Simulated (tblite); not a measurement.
C₅H₁₀OSi (charge +1 and doublet state).
Bonds: Si1–O2, O2–C3, C3–C4, C4–C5, C5–C6, C6–C7, C5–C7. Hydrogens: H8, H9, H10 on Si1; H11 on C3; H12 on C4; H13 on C5; H14, H15 on C6; H16, H17 on C7.

Computed with GFN2-xTB (tblite), gas phase: L-BFGS steps from a force-field or distance-geometry start until the largest atomic force falls under 0.01 eV/Å.

Step 75: E = -575.4681 eV
```
atom  x, y, z in Å  |  force x, y, z in eV/Å
Si1     3.7746   -0.1176    0.0431   -0.018   0.103   0.063
O2      2.1147   -0.3287    0.1465   -0.048   0.005   0.042
C3      0.9965    0.2408   -0.1317   -0.060   0.005  -0.023
C4     -0.2130   -0.2552    0.3155   -0.007   0.053  -0.001
C5     -1.4581    0.3713    0.0313   -0.019   0.020   0.007
C6     -2.7296   -0.4980   -0.1260    0.006  -0.012  -0.022
C7     -2.6015    0.3174    1.0774    0.052   0.018   0.016
H8      4.1223   -1.4400   -0.4499    0.014  -0.043  -0.048
H9      4.0843    1.0253   -0.8114   -0.020  -0.055   0.015
H10     4.0292    0.0990    1.4690    0.027  -0.005  -0.040
H11     1.0069    1.1455   -0.7406    0.061  -0.026   0.019
H12    -0.2069   -1.1534    0.9192    0.011  -0.020  -0.001
H13    -1.4146    1.2693   -0.5713    0.000  -0.009  -0.022
H14    -2.5988   -1.5672   -0.0568    0.020   0.002   0.002
H15    -3.3815   -0.1752   -0.9233   -0.027  -0.005  -0.007
H16    -2.3695   -0.1571    2.0175    0.006  -0.040   0.020
H17    -3.1621    1.2357    1.1682    0.001   0.007  -0.020
```

Step 76: E = -575.4693 eV
```
atom  x, y, z in Å  |  force x, y, z in eV/Å
Si1     3.7766   -0.1177    0.0418   -0.046   0.065   0.052
O2      2.1155   -0.3256    0.1550   -0.045   0.022   0.056
C3      0.9976    0.2456   -0.1231   -0.040  -0.018  -0.021
C4     -0.2126   -0.2514    0.3211   -0.017   0.044   0.008
C5     -1.4582    0.3721    0.0332   -0.019   0.020   0.003
C6     -2.7276   -0.5003   -0.1289   -0.004   0.003  -0.010
C7     -2.6046    0.3175    1.0752    0.023  -0.007  -0.011
H8      4.1137   -1.4409   -0.4575    0.016  -0.043  -0.049
H9      4.0746    1.0226   -0.8173   -0.005  -0.026   0.001
H10     4.0550    0.0916    1.4634    0.010   0.002  -0.030
H11     1.0086    1.1502   -0.7318    0.062  -0.024   0.020
H12    -0.2108   -1.1488    0.9256    0.032  -0.028   0.002
H13    -1.4132    1.2686   -0.5709   -0.009   0.003  -0.025
H14    -2.5959   -1.5698   -0.0566    0.019   0.027  -0.005
H15    -3.3777   -0.1794   -0.9304    0.003  -0.019   0.029
H16    -2.3795   -0.1571    2.0181    0.010  -0.020  -0.011
H17    -3.1686    1.2347    1.1597    0.012  -0.002  -0.009
```

Task: Estimate the geometry and energy of step 77. (The exact step hangs on the optimiser's Hessian estimate; all steps are aligned on step 76, rigid shifts and turns removed.)

Result: E = -575.4702 eV, largest force 0.076 eV/Å
```
atom  x, y, z in Å  |  force x, y, z in eV/Å
Si1     3.7753   -0.1158    0.0445   -0.045   0.006   0.022
O2      2.1141   -0.3229    0.1614   -0.031   0.019   0.067
C3      0.9971    0.2483   -0.1213   -0.031  -0.035  -0.005
C4     -0.2139   -0.2493    0.3200   -0.002   0.022   0.009
C5     -1.4597    0.3719    0.0311    0.006   0.024  -0.014
C6     -2.7284   -0.5011   -0.1291   -0.010  -0.012  -0.010
C7     -2.6025    0.3171    1.0748   -0.018  -0.009  -0.010
H8      4.1094   -1.4403   -0.4565    0.010  -0.030  -0.048
H9      4.0679    1.0207   -0.8179    0.003   0.007  -0.018
H10     4.0714    0.0876    1.4613   -0.004   0.013   0.003
H11     1.0124    1.1522   -0.7297    0.048  -0.009   0.010
H12    -0.2132   -1.1478    0.9231    0.040  -0.023   0.004
H13    -1.4145    1.2668   -0.5750   -0.017   0.014  -0.023
H14    -2.5973   -1.5711   -0.0560    0.019   0.045  -0.010
H15    -3.3797   -0.1797   -0.9298    0.006  -0.024   0.036
H16    -2.3787   -0.1591    2.0176    0.015  -0.006  -0.018
H17    -3.1668    1.2343    1.1580    0.011  -0.003   0.004
```

The energy changes by -0.0009 eV. The first-order estimate −F·Δx gives -0.0014 eV and the mean of the old and new forces, exact on a quadratic surface, -0.0009 eV. The step makes an angle of 72° with the force vector and moves no atom by more than 0.017 Å.

What follows is the cost of the whole relaxation. Hardware: an Arm Neoverse V1 with one thread, no GPU, on a shared host. Cost: 0.65 s wall.
